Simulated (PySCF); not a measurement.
Cu(py)(N(SiH3)2), C5H11CuN2Si2 (singlet state).
Geometry (PBE0-D3(BJ)/def2-SVP, Å), atoms numbered from 1 in this order:
```
atom  x, y, z in Å
Cu1   -0.0537    0.0080   -0.6697
N2    -0.0226   -0.0084    1.2385
C3     1.1394   -0.1129    1.9009
C4     1.2073   -0.1197    3.2884
C5     0.0275   -0.0128    4.0198
C6    -1.1785    0.0958    3.3320
C7    -1.1603    0.0935    1.9430
H8     2.0417   -0.1939    1.2909
H9     2.1767   -0.2070    3.7818
H10    0.0474   -0.0141    5.1119
H11   -2.1294    0.1811    3.8603
H12   -2.0840    0.1754    1.3658
N13   -0.0843    0.0129   -2.5114
Si14  -0.0261    1.5398   -3.2944
Si15  -0.0272   -1.5111   -3.2998
H16    1.2493    1.7937   -4.0552
H17   -0.1403    2.6522   -2.2892
H18   -1.1382    1.7477   -4.2883
H19   -1.1367   -1.7122   -4.2979
H20   -0.1449   -2.6273   -2.2993
H21    1.2502   -1.7648   -4.0577
```

Computed with PBE0-D3(BJ)/def2-SVP geometry optimisation, gas phase in PySCF 2.14.0.

(1) Which atoms are bound to Cu1, and at what distances?

(2) What is the shape at Cu1?

(3) What are the other bond lengths?

(4) Give some angles away from the centre.

(5) What are the rotational constants (commonest isotopes, rigid rotor)?

## Answers

(1) 2 atoms: N13 1.842 Å, N2 1.908 Å. The nearest atom not counted as bound is C3, at 2.84 Å (others tie with it).

(2) Linear: angle 179.7°. The Cu–N distances aren't all alike: 1.842 to 1.908 Å.

(3) N2–C3, N2–C7 1.342 Å; C3–C4, C6–C7 1.389 Å; C4–C5, C5–C6 1.392 Å; N13–Si14, N13–Si15 1.717 Å. (A selection.)

(4) Cu1–N2–C3 120.6°, C3–N2–C7 118.7°, N2–C3–C4 122.4°, C3–C4–C5 118.9°, C4–C5–C6 118.7°, Cu1–N13–Si14 117.2°, Si14–N13–Si15 125.4°.

(5) A = 2045, B = 338.2, C = 323.2 MHz: a near-prolate asymmetric top.

Point group: near Cs, missed by 0.24 Å at most; the miss may be what the optimiser left on a soft mode. Charge 0, singlet. No PBE0-D3(BJ)/def2-SVP frequencies stand behind this structure, so it isn't proved a minimum.

The PBE0-D3(BJ)/def2-SVP geometry optimisation behind this (21 atoms in its input) took 2.6 min on 2 threads of Intel Xeon 6975P-C, with a peak memory of 1.3 GiB. The host was shared, so the time is rough.
